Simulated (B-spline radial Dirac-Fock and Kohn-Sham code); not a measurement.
Model: Dirac-Fock energy differences between relaxed states, corrected for Breit and QED terms. Program: a radial atomic solver. Free neutral atoms.

**Question.** Order these X-ray lines by photon energy, lowest first.
A. Nd Lβ15
B. Te Lβ3
C. Tm Lβ1
D. Ba Lβ15
E. Lr Mβ
F. Cf Mγ

**Answer.** B (4124.3 eV), F (4189.9 eV), E (4498.2 eV), D (5155.7 eV), A (6084.8 eV), C (8104.0 eV).

Values without a named source are computed, but for edge energies of neutral atoms, which are taken from tables.
